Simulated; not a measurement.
Isolated molecules relaxed with PBE0-D4/def2-TZVP; ΔE leaves out vibrations. CCSD(T)/CBS is the MP2 limit (def2-TZVPP, def2-QZVPP) plus CCSD(T) − MP2 in def2-TZVPP, frozen cores. This one scheme is used for every species. Functionals use def2-TZVPP. Each species was taken in one conformer, which may not be the lowest.

Reaction (hydrogenolysis of the Si–S bond): `CS[SiH2]S` + H₂ → `CS[SiH3]` + H₂S

CCSD(T)/CBS gives +11.5 kcal/mol.

Question: Another level gave +12.3 kcal/mol. Which?
A. CCSD/def2-TZVPP
B. HF/def2-TZVPP
C. BHLYP/def2-TZVPP
D. r2SCANh-D4/def2-TZVPP

Answer: D. r2SCANh-D4 12.3, BHLYP 7.6, HF/def2-TZVPP 4.9, CCSD/def2-TZVPP 8.7 kcal/mol.

Largest T1 diagnostic among the species: 0.011.

In def2-TZVPP, CCSD(T) changes the Hartree–Fock value by +5.2 kcal/mol (the triples alone add +1.4 kcal/mol) and MP2 changes it by +7.8 kcal/mol. From BLYP to BHLYP (50 % exact exchange), in def2-TZVPP and without D4, ΔE moves by −0.8 kcal/mol. The D4 term adds +2.8 kcal/mol with B3LYP and +1.6 kcal/mol with PBE0; it sums over pairs of atoms, weighted by their polarisabilities, and B3LYP, whose exchange is more repulsive, gets the larger term.

B3LYP here is the variant with VWN-RPA as its local correlation; programs differ in this.

CCSD(T)/CBS has its own doubt, a few kJ/mol and more with outer-core shells, so smaller differences from it don't rank the levels.

Wall times of runs on species here (2 to 10 atoms): PBE0-D4/def2-TZVPP single point (4 runs), 0.05 to 4.4 s each; PBE0-D4/def2-TZVP relaxation (4 runs), 0.15 to 43 s each; CCSD(T)/def2-TZVPP single point (4 runs), 0.1 s to 4.8 min each; PBE0-D4/def2-TZVP vibrational analysis (4 runs), 0.15 s to 2.7 min each. They ran on 2 to 4 threads of AMD EPYC 7B13 or Arm Neoverse V2 (where recorded). Some hosts were shared, and the program was a development build.
